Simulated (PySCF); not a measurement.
Geometry:
```
atom   x (Å)   y (Å)   z (Å)
 In1   2.039   0.080   0.189
  C2   1.885  -0.841   2.137
  H3   0.824  -0.916   2.414
  H4   2.413  -0.249   2.899
  H5   2.318  -1.853   2.116
  C6   3.659   0.823  -1.027
  H7   3.342   0.851  -2.079
  H8   4.553   0.189  -0.937
  H9   3.923   1.844  -0.712
 S10   0.257   1.951   0.172
 C11  -1.271   1.231   0.189
 C12  -2.386   2.154   0.613
 C13  -1.683  -0.057  -0.186
 C14  -1.075  -1.102  -0.891
 C15  -1.997  -2.202  -1.349
 S16   0.539  -1.339  -1.353
 H17  -2.945   1.703   1.449
 H18  -2.002   3.131   0.931
 H19  -3.098   2.299  -0.214
 H20  -2.756  -0.216  -0.034
 H21  -3.005  -1.825  -1.577
 H22  -2.090  -2.949  -0.543
 H23  -1.587  -2.718  -2.227
```

Theoretical values (PySCF 2.14.0 with density-fitted response routines): PBE0-D3(BJ)/def2-SVP geometry, NMR shieldings at KT2/pcSseg-1 (def2-TZVP on In)/GIAO. scalar relativity only through the core potential, rapidly exchanging positions averaged, one conformer, no solvent model.

Scale: TMS for ¹³C, ¹H; CS2 for ³³S (reference shieldings calculated alike).

```
                  atoms  nucleus  count  δ (ppm)
                S10/S16      ³³S      2      200
                C12/C15      ¹³C      2     41.3
                C11/C14      ¹³C      2        ?
H17/H18/H19/H21/H22/H23       ¹H      6        ?
                    H20       ¹H      1     7.08
      H3/H4/H5/H7/H8/H9       ¹H      6     0.06
                  C2/C6      ¹³C      2     -6.7
                    C13      ¹³C      1    128.0
```

**Question.** Estimate the values marked ?.

**Answer.** 
- C11/C14: 187.6 ppm, carbon bonded to 2 C, S
- H17/H18/H19/H21/H22/H23: 2.54 ppm, hydrogen on a carbon bonded to C

In is described by an effective core potential, so it has no shielding of its own here; spin–orbit effects on the atoms bonded to it, which can be large, are absent, and the values of these neighbours are rough. Shifts are as computed, not scaled to solution data. Of 1309 compounds with measured shifts, 239 miss one by over three times the rms of a fit or turn the order of signals round; such compounds aren't used in these exercises. The averaged S atoms aren't alike in the static structure (σ from 305 to 332 ppm); the average presumes fast exchange among these sites.

The KT2/pcSseg-1 In:def2-TZVP NMR shielding run behind this (23 atoms in its input) took 2.1 min of wall time on one thread of Arm Neoverse V1, with a peak memory of 1.4 GiB. The host was shared with other jobs.
